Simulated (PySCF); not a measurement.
Isomers of C9H8, one GFN2-xTB conformer each. Single-point energies are computed at PBE0/pcSseg-1 (PySCF, gas phase, no added dispersion term), electronic only.

Question: Rank them by PBE0/pcSseg-1 energy, lowest first (kcal/mol).
A. `C#C[C@]12C=C[C@]3(C)[C@H]1[C@@H]32`
B. `[CH:1]#[C:2][CH2:3][C:4]1=[CH:5][C:6](=[CH2:7])[C:8]1=[CH2:9]` with C2–C3–C4–C5 0°
C. `CC#CC1=CC=CC=C1` (1-phenyl-1-propyne)
D. `[CH:1]#[C:2][CH:3]1[CH:4]=[CH:5][CH:6]=[CH:7][CH:8]=[CH:9]1` with C2–C3–C4–C5 -167°, C4–C5–C6–C7 -35°, C6–C7–C8–C9 34°, C2–C3–C9–C8 166°
E. `C1=Cc2ccccc2C1` (indene)

Answer: E (0.0), C (31.5), D (75.7), B (103.5), A (108.6).

As drawn, the lowest has an aromatic ring, which the highest lacks; the highest has a three-membered ring, a C≡C bond and a quaternary carbon, which the lowest lacks. GFN2-xTB itself gives, in the same order: 0.0, 31.2, 72.0, 98.3, 89.3. Both levels put the same isomer lowest; measured from each level's own lowest isomer, the values differ by up to 19.3 kcal/mol (C#C[C@]12C=C[C@]3(C)[C@H]1[C@@H]32: 89.3 against 108.6).

Question: Which frontier levels, dipoles and rotational constants go with these structures?

Answer: 
```json
{"SMILES": "C1=Cc2ccccc2C1", "HOMO (eV, PBE0/pcSseg-1)": "-6.35", "LUMO (eV)": "-0.68", "dipole (D)": "0.75", "A, B, C (MHz)": "3824, 1609, 1141"}
{"SMILES": "CC#Cc1ccccc1", "HOMO (eV, PBE0/pcSseg-1)": "-6.55", "LUMO (eV)": "-0.76", "dipole (D)": "0.55", "A, B, C (MHz)": "5558, 837.5, 731.1"}
{"SMILES": "C#CC1C=CC=CC=C1", "HOMO (eV, PBE0/pcSseg-1)": "-6.81", "LUMO (eV)": "-1.01", "dipole (D)": "0.66", "A, B, C (MHz)": "3686, 1254, 1006"}
{"SMILES": "C#CCC1=CC(=C)C1=C", "HOMO (eV, PBE0/pcSseg-1)": "-6.66", "LUMO (eV)": "-0.86", "dipole (D)": "0.58", "A, B, C (MHz)": "3594, 1014, 794.8"}
{"SMILES": "C#C[C@]12C=C[C@]3(C)[C@H]1[C@@H]32", "HOMO (eV, PBE0/pcSseg-1)": "-6.46", "LUMO (eV)": "0.04", "dipole (D)": "1.36", "A, B, C (MHz)": "4625, 1264, 1072"}
```

Run times: 5 timed runs behind this (PBE0/pcSseg-1 NMR shielding; inputs of 17 atoms) needed 22 to 30 s of wall time each (median 27 s), on one thread of Arm Neoverse V1 or Arm Neoverse V2 (where recorded). Some hosts were shared, so the times are rough.
